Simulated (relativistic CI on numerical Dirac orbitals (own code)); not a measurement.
# Energy levels of Pa³⁴⁺

Method of calculation: Dirac-Coulomb-Breit CI, KLI orbitals optimised for each configuration, QED by a radiative potential, unscaled Slater integrals (own radial code, finite nucleus).

CI space (outside the closed core [Ar] 3d10): 4s²4p⁶4d¹⁰4f¹¹, 4s²4p⁶4d¹⁰4f¹⁰5s, 4s²4p⁶4d⁹4f¹², 4s²4p⁶4d¹⁰4f⁹5s², 4s²4p⁶4d⁸4f¹³, 4s²4p⁶4d¹⁰4f¹⁰5p, 4s²4p⁶4d¹⁰4f⁹5s5p, 4s²4p⁵4d¹⁰4f¹², 4s²4p⁶4d¹⁰4f¹⁰5d, 4s²4p⁶4d¹⁰4f⁹5p², 4s²4p⁶4d⁹4f¹¹5s, 4s²4p⁶4d⁹4f¹⁰5s², 4s4p⁶4d¹⁰4f¹², 4s²4p⁴4d¹⁰4f¹³, 4s²4p⁶4d¹⁰4f¹⁰6s, 4s²4p⁵4d⁹4f¹³, 4p⁶4d¹⁰4f¹³, 4s4p⁶4d⁹4f¹³, 4s4p⁶4d¹⁰4f¹¹5s, 4s4p⁵4d¹⁰4f¹³. Levels of other configurations are missing.

The lowest level is 4s²4p⁶4d¹⁰4f¹¹ ⁴I°15/2, with 85 % of that term; Hund's rules for 4s²4p⁶4d¹⁰4f¹¹ give ⁴I° with J = 15/2, in agreement.

| No. | Configuration | Term | J | E (cm⁻¹) | % | Landé g | Lifetime (s) | jj configuration (%) |
| --- | --- | --- | --- | --- | --- | --- | --- | --- |
| 1 | 4s²4p⁶4d¹⁰4f¹¹ | ⁴I° | 15/2 | 0 | 85 | 1.174 |  | 4f7/2^5 (92) |
| 2 | 4s²4p⁶4d¹⁰4f¹¹ | ²G° | 9/2 | 34461 | 44 | 1.143 |  | 4f7/2^5 (98) |
| 3 | 4s²4p⁶4d¹⁰4f¹¹ | ²H° | 11/2 | 45570 | 54 | 1.122 | 9.75e-01 | 4f7/2^5 (90) |
| 4 | 4s²4p⁶4d¹⁰4f¹¹ | ²P° | 3/2 | 54545 | 38 | 1.217 |  | 4f7/2^5 (97) |
| 5 | 4s²4p⁶4d¹⁰4f¹¹ | ⁴I° | 13/2 | 79772 | 95 | 1.095 | 5.88e-05 | 4f5/2^5 4f7/2^6 (97) |
| 6 | 4s²4p⁶4d¹⁰4f¹¹ | ²D° | 5/2 | 91854 | 57 | 1.142 | 1.26e-02 | 4f7/2^5 (85) |
| 7 | 4s²4p⁶4d¹⁰4f¹¹ | ²H° | 9/2 | 110370 | 36 | 1.013 | 9.71e-05 | 4f5/2^5 4f7/2^6 (97) |
| 8 | 4s²4p⁶4d¹⁰4f¹¹ | ²F° | 7/2 | 110876 | 37 | 1.165 | 1.60e-03 | 4f7/2^5 (78) |
| 9 | 4s²4p⁶4d¹⁰4f¹¹ | ⁴G° | 11/2 | 119820 | 47 | 1.126 | 1.53e-04 | 4f5/2^5 4f7/2^6 (85) |
| 10 | 4s²4p⁶4d¹⁰4f¹¹ | ⁴F° | 7/2 | 123848 | 48 | 1.077 | 7.76e-05 | 4f5/2^5 4f7/2^6 (93) |
| 11 | 4s²4p⁶4d¹⁰4f¹¹ | ⁴S° | 3/2 | 127341 | 49 | 1.296 | 1.07e-04 | 4f5/2^5 4f7/2^6 (98) |
| 12 | 4s²4p⁶4d¹⁰4f¹¹ | ²K° | 15/2 | 133262 | 69 | 1.060 | 9.29e-05 | 4f5/2^5 4f7/2^6 (88) |
| 13 | 4s²4p⁶4d¹⁰4f¹¹ | ⁴G° | 9/2 | 142504 | 68 | 1.163 | 7.69e-05 | 4f5/2^5 4f7/2^6 (95) |
| 14 | 4s²4p⁶4d¹⁰4f¹¹ | ²D° | 5/2 | 152025 | 46 | 1.161 | 1.68e-04 | 4f5/2^5 4f7/2^6 (86) |
| 15 | 4s²4p⁶4d¹⁰4f¹¹ | ²P° | 1/2 | 157581 | 83 | 0.547 | 1.14e-04 | 4f5/2^5 4f7/2^6 (98) |
| 16 | 4s²4p⁶4d¹⁰4f¹¹ | ²I° | 13/2 | 164650 | 55 | 1.009 | 4.20e-04 | 4f5/2^5 4f7/2^6 (95) |
| 17 | 4s²4p⁶4d¹⁰4f¹¹ | ²H° | 11/2 | 172081 | 53 | 1.014 | 1.06e-04 | 4f5/2^5 4f7/2^6 (76) |
| 18 | 4s²4p⁶4d¹⁰4f¹¹ | ⁴D° | 3/2 | 173947 | 35 | 0.978 | 7.89e-05 | 4f5/2^5 4f7/2^6 (87) |
| 19 | 4s²4p⁶4d¹⁰4f¹¹ | ⁴G° | 5/2 | 177223 | 42 | 0.856 | 1.04e-04 | 4f5/2^5 4f7/2^6 (93) |
| 20 | 4s²4p⁶4d¹⁰4f¹¹ | ⁴D° | 7/2 | 177510 | 70 | 1.302 | 1.47e-04 | 4f5/2^5 4f7/2^6 (86) |
| 21 | 4s²4p⁶4d¹⁰4f¹¹ | ²L° | 17/2 | 180760 | 100 | 1.054 | 1.37e-03 | 4f5/2^5 4f7/2^6 (100) |
| 22 | 4s²4p⁶4d¹⁰4f¹¹ | ⁴I° | 11/2 | 182043 | 41 | 1.034 | 3.59e-05 | 4f5/2^4 4f7/2^7 (71) |
| 23 | 4s²4p⁶4d¹⁰4f¹¹ | ⁴I° | 9/2 | 194609 | 43 | 0.963 | 5.03e-05 | 4f5/2^4 4f7/2^7 (80) |
| 24 | 4s²4p⁶4d¹⁰4f¹¹ | ²H° | 9/2 | 212709 | 69 | 0.962 | 1.64e-04 | 4f5/2^5 4f7/2^6 (78) |
| 25 | 4s²4p⁶4d¹⁰4f¹¹ | ²G° | 7/2 | 220168 | 52 | 0.963 | 6.93e-05 | 4f5/2^4 4f7/2^7 (85) |
| 26 | 4s²4p⁶4d¹⁰4f¹¹ | ²D° | 5/2 | 224236 | 41 | 1.026 | 4.05e-05 | 4f5/2^4 4f7/2^7 (96) |
| 27 | 4s²4p⁶4d¹⁰4f¹¹ | ²P° | 3/2 | 228543 | 29 | 1.115 | 4.24e-05 | 4f5/2^4 4f7/2^7 (88) |
| 28 | 4s²4p⁶4d¹⁰4f¹¹ | ²K° | 13/2 | 235843 | 52 | 0.998 | 6.43e-05 | 4f5/2^4 4f7/2^7 (92) |
| 29 | 4s²4p⁶4d¹⁰4f¹¹ | ²D° | 3/2 | 257859 | 40 | 0.998 | 5.10e-05 | 4f5/2^4 4f7/2^7 (91) |
| 30 | 4s²4p⁶4d¹⁰4f¹¹ | ²G° | 7/2 | 258657 | 72 | 0.938 | 6.36e-05 | 4f5/2^5 4f7/2^6 (62) |
| 31 | 4s²4p⁶4d¹⁰4f¹¹ | ²L° | 15/2 | 259583 | 82 | 0.959 | 6.28e-05 | 4f5/2^4 4f7/2^7 (96) |
| 32 | 4s²4p⁶4d¹⁰4f¹¹ | ⁴D° | 5/2 | 263582 | 42 | 1.088 | 3.96e-05 | 4f5/2^4 4f7/2^7 (92) |
| 33 | 4s²4p⁶4d¹⁰4f¹¹ | ⁴D° | 1/2 | 266450 | 83 | 0.106 | 5.25e-05 | 4f5/2^4 4f7/2^7 (98) |
| 34 | 4s²4p⁶4d¹⁰4f¹¹ | ²F° | 7/2 | 268223 | 62 | 1.112 | 3.19e-05 | 4f5/2^4 4f7/2^7 (75) |
| 35 | 4s²4p⁶4d¹⁰4f¹¹ | ²H° | 11/2 | 272396 | 52 | 1.020 | 6.12e-05 | 4f5/2^4 4f7/2^7 (98) |
| 36 | 4s²4p⁶4d¹⁰4f¹¹ | ²H° | 9/2 | 282948 | 45 | 0.930 | 2.78e-05 | 4f5/2^3 4f7/2^8 (86) |
| 37 | 4s²4p⁶4d¹⁰4f¹¹ | ²F° | 5/2 | 312607 | 81 | 0.898 | 1.01e-04 | 4f5/2^5 4f7/2^6 (79) |
| 38 | 4s²4p⁶4d¹⁰4f¹¹ | ²G° | 9/2 | 322184 | 74 | 1.063 | 4.93e-05 | 4f5/2^4 4f7/2^7 (80) |
| 39 | 4s²4p⁶4d¹⁰4f¹¹ | ²D° | 3/2 | 341780 | 59 | 0.898 | 2.45e-05 | 4f5/2^3 4f7/2^8 (92) |
| 40 | 4s²4p⁶4d¹⁰4f¹¹ | ²F° | 5/2 | 391321 | 74 | 0.877 | 1.71e-05 | 4f5/2^3 4f7/2^8 (81) |
| 41 | 4s²4p⁶4d¹⁰4f¹¹ | ²F° | 7/2 | 405373 | 88 | 1.122 | 3.25e-05 | 4f5/2^4 4f7/2^7 (92) |
| 42 | 4s²4p⁶4d¹⁰4f¹⁰5s | ⁶I | 17/2 | 1561324 | 67 | 1.244 | 4.95e-05 | 4f7/2^4 5s (88) |
| 43 | 4s²4p⁶4d¹⁰4f¹⁰5s | ⁴I | 15/2 | 1581061 | 43 | 1.144 | 3.69e-06 | 4f7/2^4 5s (90) |
| 44 | 4s²4p⁶4d¹⁰4f¹⁰5s | ⁴G | 11/2 | 1613516 | 46 | 1.272 | 1.56e-06 | 4f7/2^4 5s (92) |
| 45 | 4s²4p⁶4d¹⁰4f¹⁰5s | ⁴P | 5/2 | 1625720 | 26 | 1.405 | 1.73e-06 | 4f7/2^4 5s (96) |
| 46 | 4s²4p⁶4d¹⁰4f¹⁰5s | ²G | 9/2 | 1625818 | 28 | 1.095 | 1.79e-06 | 4f7/2^4 5s (93) |
| 47 | 4s²4p⁶4d¹⁰4f¹⁰5s | ²D | 3/2 | 1632055 | 33 | 1.014 | 9.51e-07 | 4f7/2^4 5s (98) |
| 48 | 4s²4p⁶4d¹⁰4f¹⁰5s | ⁴H | 13/2 | 1634419 | 41 | 1.224 | 1.03e-05 | 4f7/2^4 5s (69) |
| 49 | 4s²4p⁶4d¹⁰4f¹⁰5s | ⁶I | 15/2 | 1644677 | 65 | 1.198 | 1.38e-05 | 4f5/2^5 4f7/2^5 5s (89) |
| 50 | 4s²4p⁶4d¹⁰4f¹⁰5s | ²H | 11/2 | 1647528 | 26 | 1.090 | 3.20e-06 | 4f7/2^4 5s (69) |
| 51 | 4s²4p⁶4d¹⁰4f¹⁰5s | ⁴F | 9/2 | 1651840 | 48 | 1.315 | 2.59e-06 | 4f7/2^4 5s (81) |
| 52 | 4s²4p⁶4d¹⁰4f¹⁰5s | ⁴I | 13/2 | 1656893 | 43 | 1.113 | 8.63e-06 | 4f5/2^5 4f7/2^5 5s (86) |
| 53 | 4s²4p⁶4d¹⁰4f¹⁰5s | ²F | 7/2 | 1661649 | 20 | 1.004 | 2.38e-06 | 4f7/2^4 5s (78) |
| 54 | 4s²4p⁶4d¹⁰4f¹⁰5s | ⁴F | 9/2 | 1662365 | 35 | 1.209 | 1.87e-06 | 4f7/2^4 5s (85) |
| 55 | 4s²4p⁶4d¹⁰4f¹⁰5s | ²F | 7/2 | 1667851 | 24 | 1.033 | 1.33e-06 | 4f7/2^4 5s (79) |
| 56 | 4s²4p⁶4d¹⁰4f¹⁰5s | ⁴K | 17/2 | 1675629 | 28 | 1.147 | 2.03e-05 | 4f5/2^5 4f7/2^5 5s (81) |
| 57 | 4s²4p⁶4d¹⁰4f¹⁰5s | ⁶S | 5/2 | 1684717 | 32 | 1.556 | 3.25e-06 | 4f5/2^5 4f7/2^5 5s (48) |
| 58 | 4s²4p⁶4d¹⁰4f¹⁰5s | ⁴I | 15/2 | 1686274 | 29 | 1.042 | 3.28e-06 | 4f5/2^5 4f7/2^5 5s (89) |
| 59 | 4s²4p⁶4d¹⁰4f¹⁰5s | ⁶F | 11/2 | 1687867 | 40 | 1.229 | 4.82e-06 | 4f5/2^5 4f7/2^5 5s (83) |
| 60 | 4s²4p⁶4d¹⁰4f¹⁰5s | ⁶G | 13/2 | 1692186 | 48 | 1.254 | 1.48e-05 | 4f5/2^5 4f7/2^5 5s (83) |
| 61 | 4s²4p⁶4d¹⁰4f¹⁰5s | ⁶I | 9/2 | 1694816 | 26 | 1.028 | 2.24e-06 | 4f5/2^5 4f7/2^5 5s (83) |
| 62 | 4s²4p⁶4d¹⁰4f¹⁰5s | ²D | 3/2 | 1694826 | 27 | 1.041 | 1.17e-06 | 4f7/2^4 5s (61) |
| 63 | 4s²4p⁶4d¹⁰4f¹⁰5s | ⁶F | 7/2 | 1696173 | 31 | 1.126 | 2.15e-06 | 4f5/2^5 4f7/2^5 5s (89) |
| 64 | 4s²4p⁶4d¹⁰4f¹⁰5s | ⁴G | 9/2 | 1697874 | 22 | 1.154 | 1.25e-06 | 4f5/2^5 4f7/2^5 5s (91) |
| 65 | 4s²4p⁶4d¹⁰4f¹⁰5s | ⁴D | 1/2 | 1702544 | 50 | -0.047 | 1.12e-06 | 4f5/2^5 4f7/2^5 5s (95) |
| 66 | 4s²4p⁶4d¹⁰4f¹⁰5s | ⁴L | 19/2 | 1703774 | 82 | 1.136 | 1.92e-05 | 4f5/2^5 4f7/2^5 5s (99) |
| 67 | 4s²4p⁶4d¹⁰4f¹⁰5s | ⁶G | 11/2 | 1706259 | 42 | 1.182 | 4.58e-06 | 4f5/2^5 4f7/2^5 5s (82) |
| 68 | 4s²4p⁶4d¹⁰4f¹⁰5s | ⁴F | 7/2 | 1707217 | 35 | 1.178 | 1.86e-06 | 4f5/2^5 4f7/2^5 5s (91) |
| 69 | 4s²4p⁶4d¹⁰4f¹⁰5s | ⁴F | 5/2 | 1710204 | 40 | 1.203 | 3.13e-06 | 4f5/2^5 4f7/2^5 5s (71) |
| 70 | 4s²4p⁶4d¹⁰4f¹⁰5s | ⁴G | 11/2 | 1712315 | 41 | 1.240 | 3.49e-06 | 4f5/2^5 4f7/2^5 5s (69) |

Energies count from the lowest computed level; ° marks odd parity; lifetimes are radiative, by E1, M1, E2, M2 decay to levels of this space only; some are left blank where a channel outside the calculation adds to the decay or the decay crosses a small, uncertain gap. Filled j subshells are mostly left out of the jj labels.

The mean weight of the leading LS term, summed over parents, in these 70 levels is 50 %, and that of the leading jj configuration (from the same eigenvectors) 86 %, so jj coupling describes them better and the LS labels are nominal.

At this charge energies of transitions that change n are usually good to better than 1 %, and those within a shell (Δn = 0) to a few per cent. Terms inside the open d or f shell come out 10 to 20 % too wide with unscaled integrals.

LS names give the leading component of a level, which can be under half, so a name can repeat, a term be missing and a line seem to break the LS rules.

Cost: the calculation behind this needed 15 s of wall time on one thread (processor not recorded).
